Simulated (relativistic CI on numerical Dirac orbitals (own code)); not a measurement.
Line list: Electric-dipole lines, No LXXVIII

These numbers are calculated, not measured: Dirac-Coulomb-Breit CI, orbitals from a KLI potential per configuration, model QED (radiative potential, 1s self-energy scaled to tabulated hydrogen-like ionisation energies), unscaled Slater integrals (own radial code, finite nucleus).

Configurations in the expansion (outside the closed core [Ne]): 3s²3p⁶3d⁷, 3s²3p⁵3d⁸, 3s²3p⁴3d⁹, 3s3p⁶3d⁸, 3p⁶3d⁹, 3s3p⁵3d⁹, 3s²3p⁶3d⁶4s, 3s²3p⁶3d⁶4p, 3s²3p⁴3d⁸4s, 3s²3p⁶3d⁶4d, 3s²3p⁵3d⁷4s, 3s²3p⁶3d⁶4f, 3s²3p⁴3d⁸4p, 3s²3p⁶3d⁵4s², 3s²3p⁵3d⁷4p, 3s²3p⁶3d⁶5s. Levels of other configurations are missing.

```
λ vac (nm)                   Lower                      Upper   A (s⁻¹)  log gf  S velocity/length
   0.30521     3s²3p⁶3d⁷ ²D5/2 [3]   3s²3p⁶3d⁶4p ²F°7/2 [171]  4.13e+13   -0.34               0.98
   0.30560     3s²3p⁶3d⁷ ⁴F9/2 [1]  3s²3p⁶3d⁶4p ²H°11/2 [157]  5.12e+13   -0.07               0.98
   0.30572     3s²3p⁶3d⁷ ⁴F9/2 [1]   3s²3p⁶3d⁶4p ⁴F°9/2 [156]  4.50e+13   -0.20               0.99
   0.30629     3s²3p⁶3d⁷ ⁴F9/2 [1]   3s²3p⁶3d⁶4p ⁴D°7/2 [151]  3.84e+13   -0.36               0.99
   0.55329   3s²3p⁵3d⁸ ²G°7/2 [45]      3s²3p⁴3d⁹ ²D5/2 [115]  8.90e+13    0.39               0.95
   0.55428    3s²3p⁶3d⁷ ⁴F5/2 [13]      3s²3p⁵3d⁸ ²D°5/2 [70]  3.48e+13   -0.02               0.92
   0.55514    3s²3p⁶3d⁷ ²H9/2 [15]      3s²3p⁵3d⁸ ²F°7/2 [71]  5.63e+13    0.32               0.89
   0.55812    3s²3p⁶3d⁷ ²G7/2 [16]      3s²3p⁵3d⁸ ²D°5/2 [70]  5.00e+13    0.15               0.89
   0.55830   3s²3p⁵3d⁸ ²G°9/2 [40]       3s²3p⁴3d⁹ ²F7/2 [94]  7.01e+13    0.42               0.93
   0.55918     3s²3p⁶3d⁷ ⁴F9/2 [5]      3s²3p⁵3d⁸ ²G°9/2 [61]  2.51e+13    0.07               0.91
   0.56006     3s²3p⁶3d⁷ ⁴P3/2 [6]      3s²3p⁵3d⁸ ²P°3/2 [62]  2.91e+13   -0.26               0.92
   0.56043    3s²3p⁶3d⁷ ²D3/2 [28]      3s²3p⁵3d⁸ ²D°3/2 [80]  8.34e+13    0.20               0.94
   0.56049     3s²3p⁶3d⁷ ⁴F7/2 [4]      3s²3p⁵3d⁸ ⁴D°7/2 [60]  2.36e+13   -0.05               0.91
   0.56075  3s²3p⁵3d⁸ ²H°11/2 [34]       3s²3p⁴3d⁹ ²G9/2 [90]  8.24e+13    0.59               0.93
   0.56218    3s²3p⁶3d⁷ ²H11/2 [7]      3s²3p⁵3d⁸ ²G°9/2 [61]  5.78e+13    0.44               0.88
   0.56250     3s²3p⁶3d⁷ ⁴F9/2 [5]      3s²3p⁵3d⁸ ⁴D°7/2 [60]  2.35e+13   -0.05               0.89
   0.56265    3s²3p⁶3d⁷ ²F7/2 [10]      3s²3p⁵3d⁸ ²F°5/2 [63]  4.68e+13    0.12               0.90
   0.56365    3s²3p⁶3d⁷ ²D3/2 [12]      3s²3p⁵3d⁸ ²P°1/2 [64]  7.62e+13   -0.14               0.91
   0.56561     3s²3p⁶3d⁷ ⁴P5/2 [8]      3s²3p⁵3d⁸ ⁴D°7/2 [60]  2.85e+13    0.04               0.96
   0.56641    3s²3p⁶3d⁷ ²D5/2 [18]      3s²3p⁵3d⁸ ²F°7/2 [71]  2.85e+13    0.04               1.00
   0.56679    3s²3p⁶3d⁷ ²H9/2 [15]      3s²3p⁵3d⁸ ²H°9/2 [69]  3.38e+13    0.21               0.90
   0.59627    3s²3p⁴3d⁹ ⁴F9/2 [50]      3s3p⁵3d⁹ ²F°7/2 [121]  6.79e+13    0.46               0.96
   0.59948   3s²3p⁵3d⁸ ²F°7/2 [21]        3s3p⁶3d⁸ ²D5/2 [74]  4.67e+13    0.18               0.98
   0.59955   3s²3p⁵3d⁸ ⁴F°9/2 [22]        3s3p⁶3d⁸ ²F7/2 [75]  2.61e+13    0.05               0.95
   0.59988  3s²3p⁵3d⁸ ⁴G°11/2 [19]        3s3p⁶3d⁸ ⁴F9/2 [73]  5.97e+13    0.51               0.96
   0.60150   3s²3p⁵3d⁸ ⁴G°9/2 [29]        3s3p⁶3d⁸ ⁴F7/2 [81]  5.05e+13    0.34               0.96
   0.60280   3s²3p⁵3d⁸ ⁴F°7/2 [30]        3s3p⁶3d⁸ ⁴F5/2 [82]  4.10e+13    0.13               0.98
   0.60396  3s²3p⁵3d⁸ ²H°11/2 [34]        3s3p⁶3d⁸ ²G9/2 [84]  3.66e+13    0.30               0.94
   0.60819   3s²3p⁵3d⁸ ⁴F°9/2 [22]        3s3p⁶3d⁸ ⁴F9/2 [73]  2.71e+13    0.18               1.01
   0.61165   3s²3p⁵3d⁸ ²F°7/2 [24]        3s3p⁶3d⁸ ²F7/2 [75]  2.57e+13    0.06               1.00
   0.61886    3s²3p⁴3d⁹ ⁴F9/2 [50]      3s3p⁵3d⁹ ⁴F°9/2 [111]  3.75e+13    0.33               1.00
    1.3615     3s²3p⁶3d⁷ ⁴F9/2 [1]      3s²3p⁵3d⁸ ²F°7/2 [24]  8.39e+12    0.27               0.77
    1.3716     3s²3p⁶3d⁷ ⁴F7/2 [4]      3s²3p⁵3d⁸ ²D°5/2 [37]  4.16e+12   -0.15               0.78
    1.3774     3s²3p⁶3d⁷ ⁴F9/2 [5]      3s²3p⁵3d⁸ ²G°7/2 [38]  6.74e+12    0.19               0.77
    1.3837     3s²3p⁶3d⁷ ²D5/2 [3]      3s²3p⁵3d⁸ ²P°3/2 [27]  6.20e+12   -0.15               0.82
    1.3885    3s²3p⁶3d⁷ ²H11/2 [7]      3s²3p⁵3d⁸ ²G°9/2 [40]  6.72e+12    0.29               0.75
    1.3899     3s²3p⁶3d⁷ ⁴P5/2 [8]      3s²3p⁵3d⁸ ⁴S°3/2 [39]  6.72e+12   -0.11               0.82
    1.3899   3s²3p⁵3d⁸ ²F°7/2 [24]       3s²3p⁴3d⁹ ²D5/2 [54]  1.06e+13    0.26               0.90
    1.4068     3s²3p⁶3d⁷ ²D5/2 [3]      3s²3p⁵3d⁸ ²D°5/2 [26]  4.26e+12   -0.12               0.87
    1.4177    3s²3p⁶3d⁷ ²H9/2 [15]      3s²3p⁵3d⁸ ²G°7/2 [45]  4.53e+12    0.04               0.75
    1.4241   3s²3p⁵3d⁸ ⁴F°9/2 [22]       3s²3p⁴3d⁹ ⁴F9/2 [50]  4.17e+12    0.10               0.94
    1.4255     3s²3p⁶3d⁷ ⁴F9/2 [1]      3s²3p⁵3d⁸ ⁴F°9/2 [22]  4.20e+12    0.11               0.82
    1.4393    3s²3p⁶3d⁷ ²H11/2 [7]     3s²3p⁵3d⁸ ²H°11/2 [34]  1.73e+12   -0.19               0.77
    1.4400     3s²3p⁶3d⁷ ⁴F7/2 [4]      3s²3p⁵3d⁸ ⁴F°7/2 [30]  1.89e+12   -0.33               0.81
    1.4493    3s²3p⁶3d⁷ ²F7/2 [10]      3s²3p⁵3d⁸ ²G°7/2 [36]  2.86e+12   -0.14               0.81
```

Terms are leading LS components. Brackets give the number of a level in order of energy, since labels repeat. The list gives strong lines, with weight on those to low levels, among the lowest 200 of 2739 levels, so that lines to higher ones, which can be the strongest, are missing. Levels whose partners in the same complex of configurations lie outside the list can be far off, and so can their lines. Rates are taken at the computed energies, electric ones in the length gauge. A velocity-to-length ratio far from 1 marks an uncertain rate.

At this charge energies of transitions that change n are usually good to better than 1 %, and those within a shell (Δn = 0) to a few per cent.

LS names give the leading component of a level, which can be under half, so a name can repeat, a term be missing and a line seem to break the LS rules.

The calculation behind this took 1.8 s (wall time) on one thread (processor not recorded).
